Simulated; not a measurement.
Born–Oppenheimer molecular dynamics of Cl₂H₂OSn (6 atoms, charge 0, multiplicity 1). It starts from a relaxed structure.

Level of theory: RKS B3LYP/def2-SVP.

```json
{"ensemble": "NVT, Nosé–Hoover chain", "time step": "0.5 fs", "steps asked": "250", "set temperature": "300 K", "thermostat": "time constant 300 fs, chain length 3", "seed": "990645"}
```

Frames 2.5 fs apart, positions in Å, forces in eV/Å.

Velocities at 25.0 fs (Å/ps):

```
Sn -0.62 -0.47 -0.30
H 28.20 -6.49 10.59
Cl 0.34 -0.40 0.53
Cl -0.46 -0.23 0.11
O 2.68 5.92 0.25
H 6.75 -9.58 -1.55
```

```xyz
6
Properties=species:S:1:pos:R:3:forces:R:3 time_fs=25.0 energy_less_start_eV=0.058 T=189
Sn 0.016 0.002 0.247 -0.75 0.03 -0.35
H 0.139 0.283 1.929 0.17 -0.07 -0.10
Cl 2.017 -0.133 -1.017 -0.19 0.00 0.19
Cl -1.302 1.784 -0.683 0.37 -0.39 0.16
O -1.044 -1.680 0.025 0.33 0.67 0.88
H -1.006 -2.067 -0.846 0.06 -0.24 -0.79
6
Properties=species:S:1:pos:R:3:forces:R:3 time_fs=27.5 energy_less_start_eV=0.048 T=207
Sn 0.014 0.001 0.246 -0.42 0.34 -0.01
H 0.214 0.265 1.949 0.05 -0.08 -0.42
Cl 2.017 -0.134 -1.015 -0.18 0.00 0.16
Cl -1.302 1.783 -0.683 0.36 -0.39 0.19
O -1.037 -1.665 0.026 0.17 -0.32 -0.55
H -0.988 -2.092 -0.859 0.01 0.45 0.64
6
Properties=species:S:1:pos:R:3:forces:R:3 time_fs=30.0 energy_less_start_eV=0.043 T=218
Sn 0.012 0.000 0.245 -0.08 0.62 0.10
H 0.291 0.241 1.945 -0.06 -0.06 -0.47
Cl 2.018 -0.135 -1.013 -0.18 0.00 0.12
Cl -1.303 1.781 -0.682 0.35 -0.38 0.21
O -1.029 -1.650 0.026 -0.05 -0.53 -0.36
H -0.968 -2.094 -0.844 0.01 0.35 0.40
6
Properties=species:S:1:pos:R:3:forces:R:3 time_fs=32.5 energy_less_start_eV=0.051 T=203
Sn 0.010 -0.001 0.244 0.21 0.85 -0.05
H 0.366 0.215 1.915 -0.12 0.01 -0.23
Cl 2.018 -0.136 -1.012 -0.18 -0.01 0.07
Cl -1.302 1.779 -0.681 0.33 -0.36 0.23
O -1.021 -1.637 0.025 -0.34 -0.10 0.95
H -0.947 -2.079 -0.811 0.09 -0.40 -0.97
6
Properties=species:S:1:pos:R:3:forces:R:3 time_fs=35.0 energy_less_start_eV=0.059 T=187
Sn 0.008 -0.001 0.244 0.44 1.07 -0.34
H 0.433 0.190 1.871 -0.11 0.10 0.18
Cl 2.017 -0.137 -1.009 -0.17 -0.01 0.01
Cl -1.302 1.776 -0.680 0.30 -0.33 0.24
O -1.015 -1.625 0.027 -0.46 -0.91 -0.05
H -0.922 -2.080 -0.823 -0.01 0.08 -0.02
6
Properties=species:S:1:pos:R:3:forces:R:3 time_fs=37.5 energy_less_start_eV=0.098 T=113
Sn 0.007 -0.001 0.243 0.64 1.24 -0.50
H 0.494 0.170 1.837 -0.10 0.16 0.45
Cl 2.017 -0.138 -1.007 -0.15 -0.01 -0.05
Cl -1.300 1.773 -0.678 0.27 -0.28 0.23
O -1.010 -1.617 0.029 -0.52 -1.59 -0.91
H -0.898 -2.078 -0.837 -0.14 0.48 0.78
6
Properties=species:S:1:pos:R:3:forces:R:3 time_fs=40.0 energy_less_start_eV=0.107 T=94
Sn 0.005 0.000 0.241 0.83 1.31 -0.28
H 0.549 0.159 1.829 -0.19 0.16 0.34
Cl 2.016 -0.139 -1.005 -0.13 -0.02 -0.10
Cl -1.298 1.769 -0.676 0.22 -0.23 0.22
O -1.007 -1.614 0.027 -0.71 -1.00 0.26
H -0.880 -2.052 -0.816 -0.01 -0.22 -0.44
6
Properties=species:S:1:pos:R:3:forces:R:3 time_fs=42.5 energy_less_start_eV=0.118 T=73
Sn 0.004 0.002 0.240 1.01 1.28 0.13
H 0.592 0.158 1.839 -0.35 0.13 0.02
Cl 2.015 -0.140 -1.004 -0.11 -0.02 -0.14
Cl -1.296 1.765 -0.673 0.17 -0.16 0.19
O -1.007 -1.615 0.027 -0.74 -0.84 0.51
H -0.864 -2.037 -0.816 0.01 -0.39 -0.70
6
Properties=species:S:1:pos:R:3:forces:R:3 time_fs=45.0 energy_less_start_eV=0.121 T=69
Sn 0.004 0.004 0.239 1.08 1.12 0.42
H 0.614 0.165 1.851 -0.45 0.10 -0.22
Cl 2.014 -0.141 -1.002 -0.09 -0.03 -0.17
Cl -1.293 1.760 -0.670 0.11 -0.08 0.15
O -1.010 -1.619 0.028 -0.42 -1.41 -0.89
H -0.848 -2.040 -0.849 -0.23 0.30 0.71
6
Properties=species:S:1:pos:R:3:forces:R:3 time_fs=47.5 energy_less_start_eV=0.099 T=110
Sn 0.004 0.007 0.238 0.95 0.80 0.47
H 0.610 0.178 1.851 -0.45 0.09 -0.23
Cl 2.013 -0.142 -1.001 -0.07 -0.03 -0.18
Cl -1.290 1.756 -0.667 0.05 0.01 0.10
O -1.014 -1.628 0.026 -0.30 -0.95 -0.51
H -0.845 -2.030 -0.849 -0.18 0.09 0.35
6
Properties=species:S:1:pos:R:3:forces:R:3 time_fs=50.0 energy_less_start_eV=0.081 T=145
Sn 0.005 0.010 0.237 0.65 0.37 0.27
H 0.579 0.196 1.839 -0.33 0.09 0.00
Cl 2.011 -0.144 -1.000 -0.05 -0.03 -0.18
Cl -1.288 1.751 -0.663 -0.02 0.09 0.04
O -1.019 -1.641 0.022 -0.31 0.00 0.82
H -0.851 -2.018 -0.833 0.05 -0.52 -0.95
6
Properties=species:S:1:pos:R:3:forces:R:3 time_fs=52.5 energy_less_start_eV=0.053 T=200
Sn 0.006 0.013 0.236 0.32 -0.07 -0.05
H 0.529 0.219 1.827 -0.17 0.10 0.32
Cl 2.010 -0.145 -0.999 -0.02 -0.03 -0.17
Cl -1.285 1.746 -0.660 -0.09 0.18 -0.03
O -1.026 -1.654 0.021 0.09 -0.16 -0.19
H -0.857 -2.030 -0.860 -0.13 -0.02 0.13
```

Of the whole run (125 fs, mean temperature of the second half 147 K): The conserved energy stayed within 0.077 meV per atom of its start (net change 0.058 meV per atom), so the integration is sound. The mean temperature of the second half is 51 % below the set value. A run of 0.12 ps of so small a system gives no equilibrium averages.

Run time: 9.1 min on 2 threads of Arm Neoverse V1, on a shared host, peak memory 0.19 GiB.
